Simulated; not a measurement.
One start relaxed at several levels (unnamed code in def2-TZVP; correlated levels with the program's default frozen cores; the program runs unrestricted): [CH2F]+, multiplicity 3.

```xyz
4

C     -0.0357    -0.0009     0.0184
F      1.2082    -0.1191     0.0210
H     -0.6498    -0.9093    -0.0190
H     -0.5228     1.0292    -0.0205
```
Charge +1, spin multiplicity 3.

CCSD(T) started from a stationary point reached with PBE0/def2-TZVP. Bonds are judged by distance (1.2 times the sum of covalent radii, 1.32 for bridging hydrogen, 1.5 where pieces are held stiffly; atoms across a flat four-ring of two O, N, S or halogen bridges, and doubly bridged s-block atoms, are not joined).

The multiplicity alone is fixed; the levels may sit in different spatial states.

| level | first stationary point | lowering from it (kcal/mol) | final structure | point group | C–F bonds (Å) | C–H bonds (Å) | lowest mode (cm⁻¹) | rough cost (core-s, shared machine) |
|---|---|---|---|---|---|---|---|---|
| PBE | minimum | 0.0 | same bonds, pyramidal, angles summing to 318° | Cs | 1.264 | 1.189 | 772 | 20 |
| r2SCAN | minimum | 0.0 | same bonds, pyramidal, angles summing to 317° | Cs | 1.254 | 1.182 | 780 | 30 |
| B3LYP (VWN5) | minimum | 0.0 | same bonds, pyramidal, angles summing to 318° | Cs | 1.252 | 1.184 | 777 | 30 |
| PBE0 | minimum | 0.0 | same bonds, pyramidal, angles summing to 316° | Cs | 1.244 | 1.184 | 794 | 30 |
| CCSD(T) | minimum | 0.0 | (withheld) | Cs | (withheld) | (withheld) | (withheld) | 600 (from a pre-relaxed start) |

Question: Estimate the withheld CCSD(T) entries.

Answer: 
- CCSD(T), final structure: same bonds, pyramidal, angles summing to 315°
- CCSD(T), C–F bonds (Å): 1.250
- CCSD(T), C–H bonds (Å): 1.188
- CCSD(T), lowest mode (cm⁻¹): 801

PBE: At this level the state lies 86.0 kcal/mol above the end found at multiplicity 1.
PBE, r2SCAN, B3LYP (VWN5), PBE0: At the end point <S²> = 2.00.
r2SCAN: At this level the state lies 84.6 kcal/mol above the end found at multiplicity 1.
B3LYP (VWN5): At this level the state lies 91.9 kcal/mol above the end found at multiplicity 1.
PBE0: At this level the state lies 89.7 kcal/mol above the end found at multiplicity 1.
CCSD(T): At this level the state lies 98.9 kcal/mol above the end found at multiplicity 1.
CCSD(T): At the end point <S²> of the reference = 2.01.
